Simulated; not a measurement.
Species: Th III. Configuration: [Rn] 5f1.5 6d0.5 (fractional occupations, a model configuration). Method: Dirac Kohn-Sham, BLYP, spin-unpolarised, spherical densities, point nucleus; open shells are shared between the two j in proportion to 2j + 1; computed with a radial shooting solver on a logarithmic mesh with Libxc functionals. Some entries of the table are withheld. Estimate them.

orbital,occ.,eigenvalue (hartree),<r> (bohr),<1/r> (bohr^-1)
1s1/2,2,-4036.290,0.01408,118.3
2s1/2,2,-747.8064,0.05841,29.76
2p1/2,2,(1),(2),29.65
2p3/2,4,(3),(4),22.22
3s1/2,2,-187.5226,0.1520,10.84
3p1/2,2,-175.1261,0.1430,10.74
3p3/2,4,-146.2053,0.1610,8.775
3d3/2,4,-126.4784,0.1390,8.679
3d5/2,6,-120.5470,0.1443,8.275
4s1/2,2,-47.29033,0.3314,4.639
4p1/2,2,-41.75170,0.3303,4.525
4p3/2,4,-34.29813,0.3664,3.850
4d3/2,4,-25.44782,0.3643,3.667
4d5/2,6,-24.07027,0.3753,3.525
4f5/2,6,-12.45913,0.3677,3.248
4f7/2,8,-12.10805,0.3732,3.194
5s1/2,2,-10.58361,0.6982,(5)
5p1/2,2,-8.47873,0.7293,1.923
5p3/2,4,-6.77346,0.8093,1.675
5d3/2,4,-3.70941,0.9184,1.446
5d5/2,6,-3.46087,0.9476,1.393
6s1/2,2,-1.99228,1.560,0.8496
6p1/2,2,-1.40359,1.754,0.7471
6p3/2,4,-1.13286,1.987,0.6471
6d3/2,0.2,-0.49497,2.903,0.4351
6d5/2,0.3,-0.47491,3.009,0.4183
5f5/2,0.642857,-0.45673,(6),0.7960
5f7/2,0.857143,-0.43621,(7),0.7719

Answer. 
(1) 2p1/2 eigenvalue (hartree): -720.4350
(2) 2p1/2 <r> (bohr): 0.04745
(3) 2p3/2 eigenvalue (hartree): -594.1701
(4) 2p3/2 <r> (bohr): 0.05741
(5) 5s1/2 <1/r> (bohr^-1): 2.037
(6) 5f5/2 <r> (bohr): 1.711
(7) 5f7/2 <r> (bohr): 1.769

The calculation behind this needed 0.32 s (wall time) on one thread (processor not recorded).
